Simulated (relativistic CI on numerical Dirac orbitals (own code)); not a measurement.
No LII: q coefficients and field-shift factors

Calculated at this level of theory: Dirac-Coulomb-Breit CI, separate exchange-only KLI orbitals for each configuration, derivatives by finite differences, unscaled Slater integrals, QED left out (own radial code, finite nucleus).

Configuration list (outside the closed core [Ar] 3d10 4p6 4d10): 4s²4f⁵, 4s²4f⁴5s, 4s²4f³5s², 4s4f⁴5s², 4f⁵5s². Levels of other configurations are missing.

With x = (α/α₀)² − 1 an excitation energy changes as ω = ω₀ + qx; K = 2q/ω₀ is the relative enhancement. Terms are leading LS components, so labels can repeat. The field-shift factor is F = δν/δ⟨r²⟩ for the transition from the lowest level.

Lowest level 4s²4f⁵ ⁴G°5/2.

```
         Level  ω₀ (cm⁻¹)  q (cm⁻¹)  F (GHz/fm²)
 4s²4f⁵ ⁶H°7/2     164061    191400         35.7
 4s²4f⁵ ⁶H°5/2     177894    189200         35.8
 4s²4f⁵ ⁴F°3/2     185730    188900         36.1
 4s²4f⁵ ⁶F°1/2     203527    194700         37.7
4s²4f⁵ ²L°15/2     209337    177300         35.8
 4s²4f⁵ ⁶H°9/2     217459    199100         39.1
4s²4f⁵ ⁴I°11/2     231043    191900         38.7
4s²4f⁵ ²K°13/2     237023    190700         38.9
 4s²4f⁵ ⁶F°7/2     251587    214900         42.8
 4s²4f⁵ ²G°9/2     276796    212000         43.4
 4s²4f⁵ ⁴P°5/2     296934    204700         42.9
4s²4f⁵ ⁴G°11/2     306616    212400         44.7
 4s²4f⁵ ⁴P°3/2     320564    194400         42.3
 4s²4f⁵ ⁶H°9/2     363637    362600         69.7
 4s²4f⁵ ⁶F°5/2     372710    376900         72.1
4s²4f⁵ ⁴M°15/2     378972    372100         72.2
 4s²4f⁵ ⁴F°3/2     384461    379000         72.9
4s²4f⁵ ⁶H°11/2     384580    379300         73.2
 4s²4f⁵ ²G°7/2     388883    352200         69.1
 4s²4f⁵ ²P°1/2     390349    368700         71.5
4s²4f⁵ ⁴L°13/2     391512    379900         73.7
4s²4f⁵ ⁴M°17/2     395884    365200           72
 4s²4f⁵ ⁴D°7/2     410626    285400         59.8
```

At this charge energies of transitions that change n are usually good to better than 1 %, and those within a shell (Δn = 0) to a few per cent.

Task: Which transition from the lowest level has the largest |K|?

Result: 4s²4f⁵ ⁶H°7/2 at 164061 cm⁻¹, K = 2.33.
